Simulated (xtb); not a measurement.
xtb input:

```bash
xtb mol.xyz --gfn 1 --sp --chrg 0 --uhf 2
```
mol.xyz:
```
3

Na    -0.94533733    -0.37410491    -0.72509004
O      1.15903644     0.34829250     0.88122968
H      1.12641913     1.32881402     0.92615296
```

Which total energy does the run end on?

-5.25180 Eh (GFN1-xTB).
